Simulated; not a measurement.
Reactions of `CC=C1CCCC1`.

Program: an electronic-structure code. Geometries: PBE0-D4/def2-TZVP. ΔE: electronic, gas phase. CBS: MP2 limit from def2 TZ/QZ plus the TZ coupled-cluster correction, frozen cores. This one scheme is used for every species, atoms too. For atomizations the MP2-based limit and the directly extrapolated one differ by several kJ/mol either way, and by 10 to 25 for some Ge, Se and Sn compounds, so smaller differences from it don't rank the levels. DFT in def2-TZVPP. B3LYP here is the variant with VWN-RPA as its local correlation; programs differ in this. Open shells (•) are unrestricted, without spin–orbit coupling. Spin–orbit coupling would lower the free atoms: a little for C. Each species was taken in one conformer, which may not be the lowest.

| reaction | B3LYP-D4 (kJ/mol) | B97M-V (kJ/mol) | LDA (SPW92) (kJ/mol) | CCSD/CBS(def2) (kJ/mol) |
| --- | --- | --- | --- | --- |
| `CC=C1CCCC1` → `CC#CCCCC` | 101 | 110 | 139 | 104 |
| `CC=C1CCCC1` → 7 C• + 12 H• | 8005 | 8018 | 9110 | 7886 |
| `CC=C1CCCC1` → `C1C[C@H]2CC[C@@H]1C2` | -22 | -37 | -59 | -45 |
| `CC=C1CCCC1` → `CC1=C(C)CCC1` | -21 | -23 | -23 | -19 |
| `CC=C1CCCC1` → `C[C@@]12CCC[C@@H]1C2` | 30 | 13 | 0 | 18 |
| `CC=C1CCCC1` → `CCC1C=CCC1` | 7 | 6 | 9 | 2 |

Problem. Give the CCSD(T)/CBS values in the same order. (An estimate is asked.)

Solution. The calculation gave: 106, 7991, -45, -20, 18, 2 kJ/mol.

Largest T1 diagnostic: 0.010, for `CC#CCCCC`.

Wall-clock times of runs on species here (19 atoms): PBE0-D4/def2-TZVPP single point (6 runs), 3.5 to 22 s each; B97M-V/def2-TZVPP single point (6 runs), 4.1 to 27 s each; PBE0-D4/def2-TZVP relaxation (6 runs), 11 to 38 s each; CCSD(T)/def2-TZVPP single point (6 runs), 10 s to 3.3 min each. They ran on one NVIDIA H100 GPU, with 2 threads of AMD EPYC 7R13. The hosts and some GPUs were shared, and the program was a development build.
